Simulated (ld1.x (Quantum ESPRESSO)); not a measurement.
# nickel: ultrasoft pseudisation with PBE, scalar-relativistic reference atom.

```
Element                 : Ni
Generator               : ld1.x (Quantum ESPRESSO) 7.5
Type                    : ultrasoft
Functional              : PBE
Relativity              : scalar-relativistic
Frozen core             : [Ar]
Valence charge          : 10
Reference configuration : 3d8 4s1 4p1
Partial waves           : 4s (bound): rcut 2.20, rcutus 2.35 bohr; 4s channel at 0.2 Ry: rcut 2.20, rcutus 2.35 bohr; 4p (bound): rcut 2.60, rcutus 2.80 bohr; 4p channel at 2.8 Ry: rcut 2.60, rcutus 2.80 bohr; 3d (bound): rcut 1.00, rcutus 1.35 bohr; 3d channel at -0.5 Ry: rcut 1.00, rcutus 1.35 bohr
Local potential         : all-electron potential smoothed inside 1.30 bohr (lloc = -1)
Core correction         : a·sin(br)/r model core, default radius (core density twice the valence density)
Augmentation charge     : PSQ, inside the norm-conserving radii
```

All-electron outer shells of the reference configuration (PBE, scalar-relativistic, ld1.x):

```tsv
shell	level (eV)	outermost node (bohr)	outermost maximum (bohr)
3s	-113.04	0.30	0.64
3p	-73.38	0.27	0.65
3d	-10.81	–	0.63
4s	-6.88	0.92	2.18
4p	-2.11	1.00	3.02
```

Calculated quality:

```
Cutoffs needed                            : 60 Ry and 100 Ry (the cutoffs (Ry, on a coarse ladder) from which the occupation-weighted sum of valence levels, in a spherical-Bessel basis at the reference potential, stays within 10 and 1 mRy of its value at 400 Ry)
Ghost test                                : ghost state, extra bound levels that the all-electron valence spectrum of the same l lacks: s at -32.3 eV; a true bound ghost makes a file unfit for plane-wave use (spherical-Bessel basis up to 400 Ry, 20 bohr box)
Largest excitation error                  : -241 meV (all-electron minus pseudo) for 3d7 4s2 4p1, out of 7 test configurations
Lowest eigenvalue of the overlap operator : 0.25 (s channel)
Density cutoff estimated by the generator : 401 Ry
```

Generation and tests took about 1.6 s on one core of a shared server CPU.
